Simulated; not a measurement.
Results of a calculation; reference values are marked as such.
How relativity changes the ionisation of the francium ion Fr2+ ([Hg] 6p5) to Fr3+ ([Hg] 6p4). Spin-unpolarised spherical Kohn-Sham, PBE, point nucleus unless stated (finite: rms radius 5.6951 fm), a radial shooting solver on a logarithmic mesh with Libxc functionals. A level marked "c x" has the speed of light scaled by that factor and shares open shells by 2j + 1; other Dirac levels either fill j = l - 1/2 first or share by 2j + 1.

| level | E(Fr2+) (hartree) | E(Fr3+) (hartree) | IE (eV) | HOMO | <r> HOMO (bohr) |
|---|---|---|---|---|---|
| non-rel. | -22478.7442 | -22477.5930 | 31.325 | 6p | 2.206 |
| scalar-rel. | -24257.6419 | -24256.4749 | 31.755 | 6p | 2.148 |
| scalar-rel., finite nucleus | -24247.4422 | -24246.2750 | 31.759 | 6p | 2.148 |
| Dirac, 2j+1 shares | -24327.7831 | -24326.6037 | 32.094 | 6p3/2 | 2.220 |
| Dirac, low j first | -24327.8449 | -24326.7382 | 30.115 | 6p3/2 | 2.224 |
| Dirac, 2j+1 shares, finite nucleus | -24317.4200 | -24316.2404 | 32.098 | 6p3/2 | 2.220 |
| Dirac, c x 2 | -22867.0157 | -22865.8594 | 31.465 | 6p3/2 | 2.207 |
| Dirac, c x 10 | -22493.5729 | -22492.4216 | 31.330 | 6p3/2 | 2.206 |
| Dirac, c x 100 | -22478.8922 | -22477.7410 | 31.325 | 6p3/2 | 2.206 |

NIST Atomic Spectra Database: 34 eV (semi-empirical). The relativistic part of the total energy of Fr2+ is -1839 hartree (Dirac, 2j+1 shares, finite nucleus), 8.2 % of the non-relativistic value. Spin polarisation and multiplet splitting of open shells are left out at every level.

Beside tabulated values, note that relativity, absent from the non-relativistic runs, is large for the heavy elements, and spin-unpolarised runs miss the spin-polarisation part of the exchange energy of open shells, and scalar-relativistic runs lack spin-orbit coupling.

Time and hardware: 18 timed runs behind this needed 0.14 to 0.21 s of wall time each (median 0.2 s), on one thread (processor not recorded).
